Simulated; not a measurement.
Values are calculated unless marked as measured or tabulated.
Problem. Species: Fm29+. Configuration: [Xe] 4f14 5d3. Level of theory: Dirac Kohn-Sham, BLYP, spin-unpolarised, spherical densities, point nucleus; open shells are shared between the two j in proportion to 2j + 1 (a radial shooting solver on a logarithmic mesh with Libxc functionals). Some entries of the table are withheld. Estimate them.

orbital  occ.  eigenvalue (hartree)  <1/r> (bohr^-1)
1s1/2       2                   (1)            145.0
2s1/2       2             -1041.345            37.36
2p1/2       2             -1007.155            37.16
2p3/2       4             -791.8653            25.12
3s1/2       2                   (2)            13.42
3p1/2       2             -276.3613            13.29
3p3/2       4             -225.5662            10.09
3d3/2       4             -202.3311            9.989
3d5/2       6             -192.5825            9.408
4s1/2       2                   (3)            5.780
4p1/2       2             -91.88169            5.658
4p3/2       4             -77.90723            4.563
4d3/2       4             -67.00799            4.398
4d5/2       6             -64.50910            4.194
4f5/2       6             -50.19868              (4)
4f7/2       8             -49.49177              (5)
5s1/2       2             -43.37239            2.760
5p1/2       2                   (6)            2.665
5p3/2       4                   (7)            2.279
5d3/2     1.2             -31.47961            2.137
5d5/2     1.8             -30.73983            2.068

Solution. 
(1) 1s1/2 eigenvalue (hartree): -5270.114
(2) 3s1/2 eigenvalue (hartree): -291.7472
(3) 4s1/2 eigenvalue (hartree): -98.95847
(4) 4f5/2 <1/r> (bohr^-1): 3.971
(5) 4f7/2 <1/r> (bohr^-1): 3.895
(6) 5p1/2 eigenvalue (hartree): -40.32698
(7) 5p3/2 eigenvalue (hartree): -36.08837

Run time: the calculation behind this needed 0.17 s of wall time on one thread of Intel Xeon Platinum 8375C. The host was shared with other jobs.
